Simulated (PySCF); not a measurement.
Intended: CHAlFNO (SMILES O=C=[N][AlH][F]), singlet, geometry from GFN2-xTB (such geometries of metal compounds can be far from the true shape), PySCF with CASSCF(2,4)/6-31G.

The PySCF input:
```python
from pyscf import gto, scf, mcscf
import numpy

mol = gto.M(
    atom='''
Al   -0.145101   -0.595372   -1.109234
F    -1.729440   -0.772783   -1.496741
H     0.893833   -1.124573   -2.052011
N     0.360542    0.208898    0.400643
C     0.775115    0.735608    1.392536
O     1.172869    1.242940    2.347876
''',
    basis='6-31g',
    charge=0,
    spin=0,
    verbose=3,
)

mf = scf.RHF(mol)
mf.kernel()
mc = mcscf.CASSCF(mf, 2, 4)
mc.fix_spin_(ss=0.0)
mc.kernel()
occ = numpy.linalg.eigvalsh(mc.fcisolver.make_rdm1(mc.ci, mc.ncas, mc.nelecas))[::-1]
ss = mc.fcisolver.spin_square(mc.ci, mc.ncas, mc.nelecas)[0]
print('natural occupations', occ.round(4), ' <S^2>', round(ss, 4))
```

The log (banner, timings and long lists left out):

```
converged SCF energy = -509.103797026701
CASSCF energy = -509.103797026702
CASCI E = -509.103797026702  E(CI) = -4.23654456718930  S^2 = 0.0000000
natural occupations [2. 2.]  <S^2> 0.0
```

### Question
Find the mistake and give the fix.

### Answer
The numbers of orbitals and electrons are swapped; PySCF takes orbitals first. The run ends without an error, but with the wrong result: -509.10380 Eh against -509.12557 Eh for the correct input (13.66 kcal/mol). Mend: CASSCF(mf, 4, 2).
```diff
 mf.kernel()
-mc = mcscf.CASSCF(mf, 2, 4)
+mc = mcscf.CASSCF(mf, 4, 2)
 mc.fix_spin_(ss=0.0)
```
